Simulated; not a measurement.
All-electron atom: Rf III in [Rn] 5f14 7s2. Calculated with a radial shooting solver on a logarithmic mesh with Libxc functionals: Dirac Kohn-Sham, RPBE, spin-unpolarised, spherical densities, point nucleus.

Spin-orbit splittings of the eigenvalues, e(l+1/2) - e(l-1/2), with zeta = 2 splitting/(2l+1) and mean radii in bohr:

| shell | occ. | splitting (eV) | zeta (eV) | <r> j=l-1/2 | <r> j=l+1/2 |
|---|---|---|---|---|---|
| 2p | 6 | 7210 | 4807 | 0.03659 | 0.04864 |
| 3p | 6 | 1714 | 1143 | 0.1129 | 0.1344 |
| 3d | 10 | 317.4 | 126.9 | 0.1151 | 0.1211 |
| 4p | 6 | 473.5 | 315.7 | 0.2574 | 0.2977 |
| 4d | 10 | 81.65 | 32.66 | 0.2904 | 0.3016 |
| 4f | 14 | 23.20 | 6.628 | 0.2826 | 0.2879 |
| 5p | 6 | 126.7 | 84.48 | 0.5390 | 0.6225 |
| 5d | 10 | 18.44 | 7.374 | 0.6734 | 0.7010 |
| 5f | 14 | 2.992 | 0.8549 | 0.9245 | 0.9529 |
| 6p | 6 | 20.86 | 13.91 | 1.253 | 1.514 |
| 6d | 0 | 1.345 | 0.5381 | 2.167 | 2.296 |
| 7p | 0 | 2.519 | 1.679 | 3.363 | 3.938 |

Cost: the run behind this needed 0.3 s of wall time on one thread (processor not recorded).
